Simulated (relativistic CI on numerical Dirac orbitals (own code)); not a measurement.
# Line list: Electric-dipole lines, Fm XCI

These numbers are calculated, not measured: Dirac-Coulomb-Breit CI, separate exchange-only KLI orbitals for each configuration, a model potential for QED, unscaled Slater integrals (own radial code, finite nucleus).

Configurations in the expansion (outside the closed core 1s2): 2s²2p⁶, 2s²2p⁵3s, 2s²2p⁵3p, 2s²2p⁵3d, 2s2p⁶3s, 2s2p⁶3p, 2s²2p⁵4s, 2s2p⁶3d, 2s²2p⁵4p, 2s²2p⁵4d, 2s²2p⁵4f, 2s²2p⁴3s², 2s²2p⁴3s3p, 2s²2p⁴3s3d, 2s²2p⁴3p², 2s²2p⁴3p3d. Levels of other configurations are missing.

```csv
λ vac (nm),Lower,Upper,A (s⁻¹),E lower (10³ cm⁻¹),E upper (10³ cm⁻¹)
0.05346,2s²2p⁶ ¹S0 [1],2s²2p⁵3d ³D°1 [49],9.76e+15,0,187062
0.07045,2s²2p⁶ ¹S0 [1],2s²2p⁵3d ¹P°1 [17],9.92e+15,0,141949
0.16100,2s²2p⁵3p ³D2 [4],2s²2p⁵4d ³F°3 [37],3.19e+14,123201,185313
0.18322,2s²2p⁵3p ³D3 [6],2s2p⁶3p ³P°2 [56],3.44e+14,136714,191295
0.18350,2s²2p⁵3s ³P°2 [2],2s2p⁶3s ³S1 [22],4.28e+14,121203,175698
0.20086,2s²2p⁵3p ³D3 [6],2s²2p⁵4d ³F°4 [40],4.74e+14,136714,186501
0.20123,2s²2p⁵3p ³P2 [8],2s²2p⁵4d ³D°3 [42],3.79e+14,136886,186582
0.20722,2s²2p⁵3d ³F°2 [44],2s²2p⁵4f ³G3 [72],9.48e+14,186773,235031
0.20746,2s²2p⁵3d ³F°3 [11],2s²2p⁵4f ³G4 [46],9.53e+14,138677,186879
0.20751,2s²2p⁵3d ³P°1 [12],2s²2p⁵4f ³F2 [47],5.84e+14,138716,186907
0.20783,2s²2p⁵3d ³D°2 [13],2s²2p⁵4f ³F3 [48],7.59e+14,138806,186922
0.21741,2s²2p⁵3d ³F°4 [14],2s²2p⁵4f ³G5 [50],9.63e+14,141422,187418
0.21754,2s²2p⁵3d ³P°2 [54],2s²2p⁵4f ³D3 [75],9.12e+14,189607,235576
0.21767,2s²2p⁵3d ³F°3 [55],2s²2p⁵4f ³G4 [74],9.61e+14,189632,235574
0.21775,2s²2p⁵3d ¹D°2 [15],2s²2p⁵4f ¹F3 [52],7.82e+14,141524,187449
0.21822,2s²2p⁵3d ³D°3 [16],2s²2p⁵4f ³F4 [53],8.55e+14,141637,187463
0.21982,2s²2p⁵3d ¹P°1 [17],2s²2p⁵4f ¹D2 [51],7.57e+14,141949,187441
0.64468,2s²2p⁵3s ³P°2 [2],2s²2p⁵3p ³D3 [6],3.71e+13,121203,136714
0.64618,2s²2p⁵3p ³D2 [4],2s²2p⁵3d ³F°3 [11],2.66e+13,123201,138677
1.5758,2s²2p⁵4s ³P°2 [26],2s²2p⁵4p ³D3 [30],8.87e+12,178224,184570
```

Terms are leading LS components. Brackets give the number of a level in order of energy, since labels repeat. The list gives strong lines, with weight on those to low levels, without lines whose two gauges differ by over a factor of 2.5, among the lowest 76 of 387 levels, so that lines to higher ones, which can be the strongest, are missing. Levels whose partners in the same complex of configurations lie outside the list can be far off, and so can their lines. Rates are taken at the computed energies, electric ones in the length gauge.

At this charge energies of transitions that change n are usually good to better than 1 %, and those within a shell (Δn = 0) to a few per cent.

(1) From the table, what is the radiative lifetime of 2s²2p⁵3d ³D°1?

Answers

(1) The listed rates from this level add up to about 9.76e+15 s⁻¹, 99 % of its decay; with all channels τ = 1.01e-16 s.

LS names give the leading component of a level, which can be under half, so a name can repeat, a term be missing and a line seem to break the LS rules.

The run behind this took 0.87 s on one thread (processor not recorded).
